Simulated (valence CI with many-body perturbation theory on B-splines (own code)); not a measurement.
## Valence orbitals of At⁶⁴⁺

Computed by relativistic CI+MBPT: three valence electrons over a frozen Dirac-Fock core [Ar], radial functions for each j: 7 s, 7 p, 8 d, 6 f, 4 g, 1 h, with the one-electron correlation potential Σ1 (screened to all orders), the two-electron term Σ2, the three-electron term Σ3, Breit, model QED; selected single and double excitations, second order for the rest, scaled by the run's own slope (own B-spline code, finite nucleus).

No measured spectrum was set against this ion. As an estimate, large intervals hold to a few tenths of a per cent, small ones and those within an open d or f shell to about a per cent. Excitations out of the core, of the other parity, are not computed and may begin above about 280 eV (a cautious bound); beyond it only levels of the ground parity were kept, without lifetimes. Only levels of the ground parity were solved; by the run's estimate the other parity begins above the list, which can be wrong where configurations are misplaced.

These are the spectroscopic orbitals of the CI (the correlating ones are not listed), shaped by the core and the other valence electrons. h is the expectation value of the core's Dirac-Fock operator, without the valence repulsion; Σ1 is computed up to l = 3 at one energy for each symmetry, that of its lowest orbital but kept below the first core excitation, so for empty shells it is not the orbital's own correlation shift; Breit and QED include the response of the core.

```csv
Orbital,h (hartree),Σ1 (cm⁻¹),Breit (cm⁻¹),QED (cm⁻¹),⟨r⟩ (bohr)
4s1/2,-169.76,-9095,29436,23308,0.3017
5s1/2,-104.42,-3496,14033,11414,0.4900
6s1/2,-70.678,-1757,7646,6378,0.7251
4p1/2,-165.81,-11833,47132,2186,0.2946
5p1/2,-102.46,-4267,22922,1099,0.4853
6p1/2,-69.569,-2106,12560,622,0.7226
4p3/2,-156.2,-10537,25424,3766,0.3142
5p3/2,-97.75,-4035,12600,1899,0.5096
6p3/2,-66.918,-2034,7887,1080,0.7520
3d3/2,-278.44,-22863,55799,-3367,0.1383
4d3/2,-150.98,-11880,21774,-939,0.2938
5d3/2,-95.226,-4571,10643,-413,0.4936
3d5/2,-272.91,-19741,30318,-396,0.1425
4d5/2,-148.83,-10929,11755,145,0.2990
5d5/2,-94.146,-4127,5696,122,0.5000
4f5/2,-144.26,-30751,3969,-855,0.2626
5f5/2,-92.027,-11658,1718,-398,0.4670
4f7/2,-143.43,-22490,684,-344,0.2651
5f7/2,-91.588,-8611,434,-138,0.4700
5g7/2,-90.352,,396,-136,0.4172
5g9/2,-90.133,,-24.5,-3.0,0.4189
```

Among the shells of the start configuration 3d3, Σ1 is largest in size for 3d3/2, where it is 0.037 % of h.

Lowest root of each symmetry, sizes in configuration state functions:

```csv
J,Parity,Roots,Reference,Variational,Second order,Change by selected CI (cm⁻¹),Change by second order (cm⁻¹)
1/2,even,2,54,2134,233,-6806,0
3/2,even,5,90,3912,2404,-6992,0
5/2,even,5,102,4701,2532,-5042,0
7/2,even,3,89,4530,503,-5997,-1
9/2,even,3,68,3850,428,-5774,0
11/2,even,1,37,2592,560,-5796,-1
```

Cost: the run behind this took 13 s of wall time on one thread of Intel Xeon at 2.3 GHz. The host was shared with other jobs.
